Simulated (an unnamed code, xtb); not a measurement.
## C5H6N2S2: which of two isomers lies lower

Structure X: `CC(=S)c1nsc(C)n1`, a singlet. Structure Y: `CC(=S)c1nsnc1C`, a singlet. Both are isolated molecules in the gas phase, relaxed with B3LYP/def2-SVP; each stands in its lowest conformer found.

Quicker runs give these differences E(Y) − E(X): GFN2-xTB +0.080 eV; HF/STO-3G +0.353 eV (at GFN2-xTB geometries); r2SCAN-D4/def2-SVP +0.208 eV (at GFN2-xTB geometries).

Question: Estimate E(Y) − E(X) at the level CCSD(T)/def2-SVP + ΔMP2/def2-TZVPP.

Answer: Calculated at CCSD(T)/def2-SVP + ΔMP2/def2-TZVPP: E(Y) − E(X) = +0.078 eV, so structure X lies lower.

Level by level:

```
                             level        geometry  E(Y) − E(X) (eV)  departure from the last row (eV)  job, with rough time for the two
                          GFN2-xTB        GFN2-xTB              +0.080                            +0.002                      optimisation
                         HF/STO-3G        GFN2-xTB              +0.353                            +0.275              single point, 0.32 s
                r2SCAN-D4/def2-SVP        GFN2-xTB              +0.208                            +0.130               single point, 1.7 s
                    B3LYP/def2-SVP  B3LYP/def2-SVP              +0.226                            +0.149                optimisation, 19 s
                       HF/def2-SVP  B3LYP/def2-SVP              +0.411                            +0.333           part of the CCSD(T) run
                      MP2/def2-SVP  B3LYP/def2-SVP              +0.151                            +0.073           part of the CCSD(T) run
                  CCSD(T)/def2-SVP  B3LYP/def2-SVP              +0.219                            +0.142                      single point
CCSD(T)/def2-SVP + ΔMP2/def2-TZVPP  B3LYP/def2-SVP              +0.078                                                  single point, 51 s
```

As drawn, Y has 1 N∷S, 1 C∷C in place of 1 C∷N, 1 C∷S (∷ is an aromatic bond).

The levels shown agree on the order. The largest departure from CCSD(T)/def2-SVP + ΔMP2/def2-TZVPP is that of HF/def2-SVP, 0.333 eV. The last row adds to CCSD(T) the change of the MP2 difference between the two basis sets, here −0.142 eV, a large step that makes the value less sure.

With thermal terms from frequencies at re-optimised GFN2-xTB minima (ideal gas, soft modes damped towards free rotors, one conformer each, 298.15 K, 1 atm): on the last row, ΔE + ΔZPE = +0.091, ΔH = +0.078, ΔG = +0.122 eV.

The correlated steps freeze 17 core orbitals. Programs: unnamed code, xtb 6.7.1; the last row on 4 threads of AMD EPYC 9R45 96-Core Processor (Zen 5) on a shared host.
